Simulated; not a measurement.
All-electron atom: Mg V in [He] 2s2 2p4. Calculated with a radial shooting solver on a logarithmic mesh with Libxc functionals: non-relativistic Kohn-Sham, HCTH/407, spin-unpolarised, spherical densities, point nucleus.

Unscreened Slater integrals over Kohn-Sham orbitals (cm^-1). Empty in this configuration: 3s.

\begin{tabular}{lr}
integral & value \\ \hline
F0(2p,2p) & 332700 \\
F2(2p,2p) & 154490 \\
F0(2p,2s) & 316980 \\
G1(2p,2s) & 189540 \\
F0(2p,1s) & 464650 \\
G1(2p,1s) & 64142 \\
F0(2p,3s) & 138330 \\
G1(2p,3s) & 12661 \\
F0(2s,2s) & 306620 \\
F0(2s,1s) & 431900 \\
G0(2s,1s) & 35552 \\
F0(2s,3s) & 137000 \\
G0(2s,3s) & 9993.9 \\
F0(1s,1s) & 1578700 \\
F0(1s,3s) & 154610 \\
G0(1s,3s) & 5371.4 \\
F0(3s,3s) & 105520 \\
\end{tabular}

Derived for the open shells (J is the average intra-shell exchange parameter used in DFT+U). 2p: J = F2/5 = 30900 cm^-1; in LS coupling 1D lies 6 F2/25 = 37080 cm^-1 above 3P.

Run time: the calculation behind this needed 0.03 s on one thread (processor not recorded).
